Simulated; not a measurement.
Compare A (`[I][Ga]1[CH2]C[O]1`) with its isomer B (`[I][GaH][CH]1CO1`).

Calculated with an electronic-structure code (gas phase, PBE0-D4/def2-TZVP geometries, no zero-point term in ΔE). CBS: MP2 limit from def2 TZ/QZ plus the TZ coupled-cluster correction, frozen cores. DFT in def2-TZVPP. B3LYP here is the variant with VWN-RPA as its local correlation; programs differ in this. Elements past krypton have def2 core potentials. For Ga, I outer-core shells are correlated without core-valence functions, which leaves a few kJ/mol of doubt a bond. Scalar relativity is left out up to krypton. One conformer a species, not always the lowest.

Which isomer does CCSD(T)/CBS put lower? Give the gap. (An estimate is asked.)

Computed: A, by 162.1 kJ/mol.

Give E(B) − E(A) in kJ/mol with ωB97M-V, B3LYP-D4, PBE-D4, CCSD(T)/def2-SVP, CCSD/def2-TZVPP, MP2/def2-TZVPP, HF/def2-TZVPP. (Estimate.)

Computed: ωB97M-V 148.4, B3LYP-D4 150.5, PBE-D4 148.1, CCSD(T)/def2-SVP 152.8, CCSD/def2-TZVPP 155.7, MP2/def2-TZVPP 162.7, HF/def2-TZVPP 142.9. None reverses the order clearly.

Does the order hold for the free energy at 298.15 K (harmonic terms from PBE0-D4)? (An estimate is asked.)

The calculation gave: Yes: G(B) − G(A) = +148.3 kJ/mol, for one conformer each. Modes under 60 cm⁻¹, often nearly free rotors, make the harmonic entropy too high.

Largest T1 diagnostic: 0.013.

At CCSD(T), def2-SVP lies −9.3 kJ/mol from the extrapolated value and def2-TZVPP −3.7 kJ/mol. In def2-TZVPP, CCSD(T) changes the Hartree–Fock value by +15.5 kJ/mol (the triples alone add +2.8 kJ/mol) and MP2 changes it by +19.7 kJ/mol.

Wall times of runs on species here (9 atoms): PBE-D4/def2-TZVPP single point (2 runs), 2.5 to 3 s each; B97M-V/def2-TZVPP single point (2 runs), 10 to 13 s each; CCSD(T)/def2-SVP single point (2 runs), 13 to 17 s each; CCSD(T)/def2-TZVPP single point (2 runs), 4.9 to 6.7 min each. They ran on 4 threads of Arm Neoverse V1 or Arm Neoverse V2. The hosts were shared with other jobs. The program was a development build.
